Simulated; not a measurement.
Values are calculated unless marked as measured or tabulated.
Spin polarisation of the 4d2 shell in Zr. Start: [Kr] 4d(up 1, down 1) 5s2; electrons of 4d are moved from spin down to spin up, other shells keep equal spins. Level of theory: non-relativistic Kohn-Sham, TPSS, spin-polarised, spherical densities, point nucleus; meta-GGA in the generalised Kohn-Sham scheme (a radial shooting solver on a logarithmic mesh with Libxc functionals). Estimate the energy gained and the exchange splitting at a moment of 2 Bohr magnetons.

Answer. At moment 2 the spin-polarisation energy is -0.641 eV and the 4d exchange splitting 1.288 eV, that is 0.644 eV per Bohr magneton; E = -I m^2/4 would give I = 0.641 eV.

Timing: two timed runs behind this took 0.25 s of wall time each, on one thread (processor not recorded).
